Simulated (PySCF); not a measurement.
Here is a job for PySCF on B(OH)2(OMe), with one C–H bond (C7–H10) stretched to 1.8 times its normal length.
```python
from pyscf import gto, scf, mcscf
import numpy

mol = gto.Mole()
mol.atom = '''
    B     0.01418998    0.02814444    0.50381150
    O    -0.21440423   -0.55518038    1.71404321
    H    -0.00020355   -0.03296419    2.48579483
    O     0.52346110    1.29534987    0.35617885
    H     0.71294341    1.77494457    1.16047888
    O    -0.29856168   -0.71619977   -0.57514783
    C    -0.11128416   -0.26471109   -1.89907019
    H     0.74936553   -0.78025390   -2.33212961
    H    -1.00790193   -0.51803087   -2.46717458
    H     0.19448972    1.67353265   -1.95870304
'''
mol.basis = 'sto-3g'
mol.verbose = 4
mol.build()

mf = scf.RHF(mol)
mf.kernel()
mc = mcscf.CASCI(mf, 3, 2)
mc.fix_spin_(ss=0.0)
mc.kernel()
occ = numpy.linalg.eigvalsh(mc.fcisolver.make_rdm1(mc.ci, mc.ncas, mc.nelecas))[::-1]
ss = mc.fcisolver.spin_square(mc.ci, mc.ncas, mc.nelecas)[0]
print('natural occupations', occ.round(4), ' <S^2>', round(ss, 4))
```

Question: What does this run give for the natural occupations of the active orbitals, SCF-reference Mulliken (on the basis functions themselves) charges in atom order, SCF-reference HOMO-LUMO gap, number of basis functions, nuclear repulsion energy, SCF-reference dipole moment?

Answer: 
```
Quantity                                                                                                                                                                 Result
--------------------------------------------------------------------------------  ---------------------------------------------------------------------------------------------
natural occupations of the active orbitals                                                                                                                     1.79, 0.21, 0.00
SCF-reference Mulliken (on the basis functions themselves) charges in atom order  B1 0.61, O2 -0.40, H3 0.20, O4 -0.40, H5 0.20, O6 -0.34, C7 0.03, H8 0.06, H9 0.06, H10 -0.02
SCF-reference HOMO-LUMO gap                                                                                                                                            13.25 eV
number of basis functions                                                                                                                                                    30
nuclear repulsion energy                                                                                                                                            173.9200 Eh
SCF-reference dipole moment                                                                                                                                              2.12 D
```
